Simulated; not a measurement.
Sum of <r^2> over all electrons (bohr^2) across the periodic table, neutral atoms in their NIST ground configurations, period by period with the f blocks last; some elements are not shown. Method: scalar-relativistic Kohn-Sham, PBEsol, spin-polarised, spherical densities, finite nucleus; open shells are filled with parallel spins first (spin-orbit coupling, left out, can overturn this in heavy ions); Fermi nuclear charge, rms radius of each element as measured or else 0.836 A^(1/3) + 0.57 fm; computed with a radial shooting solver on a logarithmic mesh with Libxc functionals.

He 2.53
Li 18.2  Be 16.9  B 16.1  C 14.2  N 12.6  O 11.7  F 10.7  Ne 9.82
Mg 28.2  Al 32.7  Si 31.9  P 30.3  S 29.2  Cl 27.7  Ar 26.2
K 47.4  Ca 52.6  Sc 49.8  Ti 47.0  V 44.6  Cr 37.2  Mn 40.6  Fe 38.7  Co 37.0  Ni 35.5  Cu 31.1  Zn 32.8  Ga 39.5  Ge 40.7  As 40.5  Se 40.7  Br 40.0  Kr 39.1
Rb 61.9  Sr 69.2  Zr 65.5  Nb 57.6  Mo 55.2  Tc 59.0  Ru 52.3  Rh 50.8  Pd 45.0  Ag 48.0  Cd 50.4  In 58.2  Sn 60.4  Sb 61.0  Te 61.7  I 61.5  Xe 60.8
Cs 86.6  Ba 96.2  Lu 73.5  Hf 72.2  Ta 70.7  W 69.2  Re 67.8  Os 66.4  Ir 65.0  Pt 61.0  Au 59.8  Hg 61.1  Tl 70.2  Pb 73.2  Bi 74.5  Po 75.9  At 76.2  Rn 76.1
Fr 99.2  Ra 109  Lr 102  Rf 87.6  Db 86.4  Sg 85.1  Bh 83.7  Hs 82.8
La 94.8  Ce 92.6  Pr 89.7  Nd 87.7  Pm 85.8  Sm 84.1  Eu 82.4  Gd 82.0  Tb 79.2  Dy 77.6  Ho 76.2  Er 74.7  Tm 73.4  Yb 72.0
Ac 111  Th 109  Pa 106  U 104  Np 102  Pu 97.6  Am 95.8  Cm 96.8  Bk 92.3  Cf 90.6  Es 89.0  Fm 87.4  Md 85.9  No 84.5

Run times: 105 timed runs behind this needed 0.06 to 4.9 s of wall time each (median 0.27 s), on one thread (processor not recorded).
